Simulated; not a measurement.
A set of 12 reactions (ligand exchange), with CCSD(T)/CBS values in kJ/mol:

```csv
reaction,ΔE
`CC1=C([SiH3])[Se]1` + `O[Si]O[SiH3]` → `[SiH3]O[Si]O[SiH3]` + `CC1=C[Se]1`,-54.1
`FBS` + CH₃SH → `CSBS` + H–F,42.0
`BC(=O)O` + `OC[SiH](F)F` → `BOC[SiH](F)F` + `O=CO`,-148.0
`C=C(F)BO` + NH₃ → `NBO` + `C=CF`,-83.9
`[F][In]([F])[O][SiH3]` + `NC(O)O` → `NC(O)O[SiH3]` + `[OH][In]([F])[F]`,15.1
`C=[CH][GeH2][SiH3]` + `COB(O)F` → `COB(F)O[SiH3]` + `C=[CH][GeH3]`,-71.2
`FBS` + PH₃ → `PBS` + H–F,102.1
`C[SiH](C)[N]([GeH3])[SiH2]Cl` + `[NH2][AlH2]` → `C[SiH](C)[NH][AlH2]` + `Cl[SiH2][NH][GeH3]`,12.1
`[CH3][SnH2][CH2]F` + HCl → `[CH3][SnH2][Cl]` + `CF`,-134.7
`O/C=[N]/[GaH2]` + `[SiH3]CS` → `[SiH3]C[S][GaH2]` + `N=CO`,-65.6
`[SiH3][SiH2]N[SiH2]Cl` + `[NH2][Al]([OH])[SH]` → `[NH2][Al]([SH])[O][SiH3]` + `[SiH3]N[SiH2]Cl`,-114.2
`NBCF` + H₂Se → `NB[SeH]` + `CF`,-55.8
```

Isolated molecules relaxed with PBE0-D4/def2-TZVP; ΔE leaves out vibrations. CCSD(T)/CBS adds triple-zeta CCSD(T) − MP2 to the extrapolated MP2 energy (def2 sets, frozen cores). This one scheme is used for every species. DFT in def2-TZVPP. B3LYP here is the variant with VWN-RPA as its local correlation; programs differ in this. def2 core potentials past Kr. For Ga, Ge, In, Se, Sn outer-core shells are correlated without core-valence functions, which leaves a few kJ/mol of doubt a bond. Scalar relativity is left out up to krypton. One conformer a species, not always the lowest.

Task: Give the mean, mean absolute and largest difference (level minus CCSD(T)/CBS, kJ/mol) for: r2SCAN-D4, PBE0-D4, B3LYP-D4, B2PLYP, HF/def2-TZVPP, MP2/def2-TZVPP, CCSD/def2-TZVPP, CCSD(T)/def2-TZVPP, HF/def2-QZVPP, MP2/def2-QZVPP, SCS-MP2/def2-QZVPP, HF/CBS(def2), MP2/CBS(def2), CCSD/CBS(def2). (An estimate is asked.)

Result: the program gave:
```csv
level,mean,mean absolute,largest
r2SCAN-D4,1.7,3.7,6.4
PBE0-D4,2.5,5.2,18.2
B3LYP-D4,1.2,3.4,10.4
B2PLYP,-0.1,6.1,13.7
HF/def2-TZVPP,-5.1,19.6,-36.2
MP2/def2-TZVPP,-1.6,3.8,-8.3
CCSD/def2-TZVPP,0.7,4.8,10.8
CCSD(T)/def2-TZVPP,1.2,2.5,6.6
HF/def2-QZVPP,-5.6,20.8,-38.8
MP2/def2-QZVPP,-2.5,3.8,-8.2
SCS-MP2/def2-QZVPP,-2.5,5.4,-14.9
HF/CBS(def2),-5.7,20.9,-39.1
MP2/CBS(def2),-2.8,3.9,-8.5
CCSD/CBS(def2),-0.6,2.8,5.5
```

The largest T1 diagnostic in the set is 0.019, for `BC(=O)O` (customary mark 0.02).

CCSD(T)/CBS is a level of theory with its own doubt, and the functionals carry their triple-zeta basis error, so these figures describe this set and don't rank the functionals.

Wall-clock times of runs on species here (2 to 19 atoms): PBE0-D4/def2-TZVPP single point (45 runs), 0.15 to 9.5 s each on 2 to 4 threads, plus one NVIDIA H100 GPU for one of the runs; r2SCAN-D4/def2-TZVPP single point (45 runs), 0.5 to 14 s each on 2 to 4 threads, plus one NVIDIA H100 GPU for one of the runs; PBE0-D4/def2-TZVP relaxation (45 runs), 0.65 s to 2.7 min each on 2 to 4 threads, plus one NVIDIA H100 GPU for 2 of the runs; PBE0-D4/def2-TZVP vibrational analysis (37 runs), 1.2 s to 6.3 min each on 2 to 4 threads. They ran on various AMD EPYC, Arm Neoverse and Intel Xeon processors (where recorded). Some hosts and some GPUs were shared, and the program was a development build.
